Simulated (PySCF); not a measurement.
Isomers of C2H12GeOSi2, mass 181.964 u with the commonest isotopes. Method: PySCF, PBE0-D3(BJ)/def2-SVP geometry optimisation, gas phase. One conformer each, none proved a minimum here; rigid rotors.

Question: Order these by radius of gyration √(Σ m r²/M), largest first.
A. `[CH3:1][CH2:2][O:3][SiH2:4][SiH2:5][GeH3:6]` with C1–C2–O3–Si4 -178°, C2–O3–Si4–Si5 -178°, O3–Si4–Si5–Ge6 -4°
B. `[CH3:1][CH2:2][O:3][GeH2:4][SiH2:5][SiH3:6]` with C1–C2–O3–Ge4 -179°, C2–O3–Ge4–Si5 -179°, O3–Ge4–Si5–Si6 -4°
C. `[CH3:1][O:2][Si@@H:3]([GeH3:4])[CH2:5][SiH3:6]` with C1–O2–Si3–Ge4 172°, O2–Si3–C5–Si6 -45°

Answer: A (2.226 Å), C (2.135 Å), B (2.091 Å).

Question: Order these by rotational constant B, largest first.
A. `[CH3:1][CH2:2][O:3][SiH2:4][SiH2:5][GeH3:6]` with C1–C2–O3–Si4 -178°, C2–O3–Si4–Si5 -178°, O3–Si4–Si5–Ge6 -4°
B. `[CH3:1][O:2][Si@@H:3]([SiH3:4])[GeH2:5][CH3:6]` with C1–O2–Si3–Si4 59°, O2–Si3–Ge5–C6 -51°
C. `[CH3:1][CH2:2][O:3][GeH2:4][SiH2:5][SiH3:6]` with C1–C2–O3–Ge4 -179°, C2–O3–Ge4–Si5 -179°, O3–Ge4–Si5–Si6 -4°

Answer: C (1034 MHz), B (868.6 MHz), A (812.1 MHz).

Question: Order these by dipole moment, smallest first.
A. `[CH3:1][CH2:2][O:3][GeH2:4][SiH2:5][SiH3:6]` with C1–C2–O3–Ge4 -179°, C2–O3–Ge4–Si5 -179°, O3–Ge4–Si5–Si6 -4°
B. `[CH3:1][O:2][Si@@H:3]([SiH3:4])[GeH2:5][CH3:6]` with C1–O2–Si3–Si4 59°, O2–Si3–Ge5–C6 -51°
C. `[CH3:1][O:2][Si@@H:3]([GeH3:4])[CH2:5][SiH3:6]` with C1–O2–Si3–Ge4 172°, O2–Si3–C5–Si6 -45°
D. `[CH3:1][CH2:2][O:3][SiH2:4][SiH2:5][GeH3:6]` with C1–C2–O3–Si4 -178°, C2–O3–Si4–Si5 -178°, O3–Si4–Si5–Ge6 -4°

Answer: B (0.85 D), A (1.05 D), D (1.32 D), C (1.81 D).

```tsv
SMILES	point group	Ia (u·Å²)	Ib (u·Å²)	Ic (u·Å²)	κ	μa (D)	μb (D)	μc (D)
CC[O][GeH2][SiH2][SiH3]	near Cs	319.28	488.77	783.00	-0.17	0.66	0.82	0.00
CO[Si@@H]([SiH3])[GeH2][CH3]	C1	283.60	581.80	712.70	-0.70	0.67	0.35	0.38
CO[Si@@H]([GeH3])C[SiH3]	C1	306.00	580.86	771.57	-0.57	1.23	0.38	1.28
CCO[SiH2][SiH2][GeH3]	near Cs	291.35	622.30	888.86	-0.58	1.32	0.01	0.01
```

Timing: 4 timed runs behind this (PBE0-D3(BJ)/def2-SVP geometry optimisation; inputs of 18 atoms) took 2.4 to 5.1 min of wall time each, on one thread of various Arm Neoverse processors. The hosts were shared with other jobs, which can slow a run.
